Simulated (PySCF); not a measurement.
**Structure elucidation problem**

An unknown has the formula C₂H₁₂BNO₂Si₂. Its calculated NMR data are:

1H NMR (600 MHz, computed): δ 5.22 (q, 1H), 3.66 (s, 6H), 3.37 (d, 3H), -0.26 (br s, 2H).

13C{1H} NMR (computed): δ 53.7 (CH3).

- PBE0-D3(BJ)/def2-SVP structure
- NMR shieldings at PBE0/pcSseg-1/GIAO
- program: PySCF 2.14.0 with density-fitted response routines
- non-relativistic Hamiltonian, single conformer, gas phase, equivalent nuclei averaged

Referencing at the same level of theory: 1H (σref 31.27) and 13C (σref 184.41) vs TMS.

Problem. Deduce the structure.

Solution. 
- 1 carbon signal for 2 carbons: some carbons are equivalent by symmetry or fast rotation.
- Carbon types of the structure: 2 × CH3, leaving 6 H on heteroatoms.
- δC 53.7: methyl carbon bonded to O; the inductive effect lowers its shielding.
- δH 5.22: hydrogen on a silicon bonded to B, N, Si.
- δH 3.66: hydrogen on a methyl carbon bonded to O; its carbon carries O, hence the downfield position.
- δH 3.37: hydrogen on a silicon bonded to Si.
- δH -0.26: hydrogen on a nitrogen bonded to Si; exchangeable, gas-phase position.

The compound is SMILES N[Si@@H](B(OC)OC)[SiH3].

This is the structure that produced the data.

OH and NH positions are those of a molecule without intermolecular hydrogen bonds; in solution they move with solvent, concentration and temperature, and exchange usually removes their couplings. Shifts are as computed. Against solution values, carbons near 30 ppm lie about +2 ppm off and those near 130 ppm about +5 ppm. Of 1211 compounds with measured shifts, 218 miss one by over three times the rms of a fit or turn the order of signals round; such compounds aren't used in these exercises. Multiplicities follow the n + 1 count of equivalent neighbours, as no J values were calculated; m marks all less simple cases, F and P coupling included.

Cost: the PBE0/pcSseg-1 NMR shielding run behind this (20 atoms in its input) needed 30 s on one thread of Arm Neoverse V2, with a peak memory of 1 GiB. The host was shared with other jobs, which can slow a run.
